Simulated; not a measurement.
In4+, configuration [Kr] 4d9. Method: scalar-relativistic Kohn-Sham, LDA (Slater exchange, Perdew-Wang correlation), spin-polarised, spherical densities, point nucleus; open shells are filled with parallel spins first (spin-orbit coupling, left out, can overturn this in heavy ions); computed with a radial shooting solver on a logarithmic mesh with Libxc functionals.

Normalised radial functions P(r) = r R(r), r in bohr:

```
   r/bohr * 5s down (the largest magnitude, 0.765, reaches the edge; | marks zero)
 0.002048                             |*
 0.003104                             | *
 0.004705                             |  *
 0.007132                             |  *
  0.01081                             |   *
  0.01652                             |   *
  0.02504                             |  *
  0.03796                             *
  0.05755                         *   |
  0.08724                      *      |
   0.1322                           * |
   0.2005                             |      *
   0.3063                             |       *
   0.4643                       *     |
   0.7039              *              |
    1.067                             |   *
    1.617                             |                          *
    2.452                             |                       *
    3.717                             |      *
     5.68                             |*
```

5s down (empty): eigenvalue -45.397 eV, 4 radial nodes at r = 0.0372, 0.148, 0.400, 1.00 bohr, <r> = 2.07 bohr, 90 % of the charge inside 2.94 bohr.

Time and hardware: the run behind this took 0.21 s of wall time on one thread (processor not recorded).
